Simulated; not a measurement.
Correlation energies from several functionals, in hartree. Species: Bk17+ [Hg]; B4+ 1s1. Calculated with a radial shooting solver on a logarithmic mesh with Libxc functionals: non-relativistic Kohn-Sham, r2SCAN, spin-polarised, spherical densities, point nucleus; meta-GGA in the generalised Kohn-Sham scheme. Every spin shell is full or empty, so the densities are truly spherical. Functionals are evaluated on that one density, not self-consistently.

PW92: Bk17+ -9.1976; B4+ -0.040591
PZ: Bk17+ -9.2142; B4+ -0.040797
Chachiyo: Bk17+ -9.1169; B4+ -0.040165
PBE: Bk17+ -5.3063; B4+ -0.0062258
AM05: Bk17+ -8.6983; B4+ -0.035437
OP (B88): Bk17+ -4.5380; B4+ 0
TPSS: Bk17+ -5.3056; B4+ 0
B95: Bk17+ -6.8364; B4+ 0

Of two timed runs behind this, the shorter took 0.09 s of wall time and the longer 0.38 s, on one thread (processor not recorded).
